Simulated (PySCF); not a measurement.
Isomers of CH10OSi3, one conformer each. Method: core-valence-separated Tamm–Dancoff BHandHLYP/aug-pcX-1 (pcseg-1 on H, def2-SVPD on Si) in PySCF, non-relativistic, gas phase, PBE0-D3(BJ)/def2-SVP geometry. BHandHLYP without relativity tends to put these K edges a few eV too low, so spacings mean more than positions.

P. `C[SiH2][Si@H](O)[SiH3]`
Q. `C[SiH2]O[SiH2][SiH3]`

Main lines, eV (oscillator strength):
1. C K: 285.7 (0.023), 285.9 (0.029), 286.0 (0.033), 286.4 (0.005), 286.8 (0.004); O K: 531.5 (0.014), 533.0 (0.033), 533.9 (0.009), 534.1 (0.009), 534.6 (0.005)
2. C K: 285.1 (0.004), 285.6 (0.014), 285.9 (0.032), 286.0 (0.020), 286.7 (0.027); O K: 532.0 (0.006), 533.5 (0.011), 533.6 (0.025), 533.8 (0.014), 534.0 (0.003)
Listed: the first five lines at most of each edge with a tenth or more of its strongest line's intensity; roots within 0.03 eV on the same or equivalent atoms are summed. Only the lowest roots were sought, and the top ones are left out.

Question: Which spectrum belongs to which isomer?

Answer: 1 = P, 2 = Q.
- P: first C line listed at 285.7 eV, hole on the Si-methyl carbon; first O line listed at 531.5 eV, hole on the silanol oxygen.
- Q: first C line listed at 285.1 eV, hole on the Si-methyl carbon; first O line listed at 532.0 eV, hole on the siloxane oxygen.

Question: What are the ground-state energies of the isomers at BHandHLYP/aug-pcX-1 (pcseg-1 on H, def2-SVPD on Si), relative to the lowest?

Answer: P 104.3, Q 0.0 kJ/mol (electronic energies on these geometries, no dispersion or zero-point terms).

Cost: of two timed runs behind this (inputs of 15 atoms), the shorter needed 19 s of wall time and the longer 21 s, on one thread of Arm Neoverse N1. The hosts were shared with other jobs.
